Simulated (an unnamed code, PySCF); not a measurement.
Input for the unnamed code:
Unnamed-code input:
```yaml
crystal:
  periodic: [false, false, false]
  atoms:
    - {symbol: C, position_ang: [0.50074537, 0.81819175, -0.32988210]}
    - {symbol: C, position_ang: [-0.70586189, 1.17009358, -0.08873302]}
    - {symbol: C, position_ang: [-1.00965129, -0.27913191, 0.33848979]}
    - {symbol: C, position_ang: [0.26297918, -1.10749204, 0.19311027]}
    - {symbol: C, position_ang: [1.27133515, -0.33588026, -0.26240290]}
    - {symbol: H, position_ang: [-1.35970528, 2.01262902, -0.11341136]}
    - {symbol: H, position_ang: [-1.34874892, -0.27046700, 1.37881688]}
    - {symbol: H, position_ang: [-1.80242205, -0.67186881, -0.30541626]}
    - {symbol: H, position_ang: [0.29282264, -2.15544713, 0.43482971]}
    - {symbol: H, position_ang: [2.30077447, -0.50953277, -0.49831117]}
basis:
  gaussian:
    orbitals: STO-3G
hamiltonian:
  xc: pbe
total_charge: 1
accuracy: high
```

### Question
Convert this to an input for PySCF.

### Answer
This is not unique; one that fits is 
```python
from pyscf import gto, scf, dft

mol = gto.M(
    atom='''
C     0.500745    0.818192   -0.329882
C    -0.705862    1.170094   -0.088733
C    -1.009651   -0.279132    0.338490
C     0.262979   -1.107492    0.193110
C     1.271335   -0.335880   -0.262403
H    -1.359705    2.012629   -0.113411
H    -1.348749   -0.270467    1.378817
H    -1.802422   -0.671869   -0.305416
H     0.292823   -2.155447    0.434830
H     2.300774   -0.509533   -0.498311
''',
    basis='sto-3g',
    charge=1,
    spin=0,
    verbose=4,
)

mf = dft.RKS(mol)
mf.xc = 'pbe'
mf.grids.atom_grid = (99, 590)
mf.grids.prune = None
mf.kernel()
```

Both were run: the unnamed code gave -190.521436 Eh and PySCF -190.521436 Eh, 0.000 mEh apart.
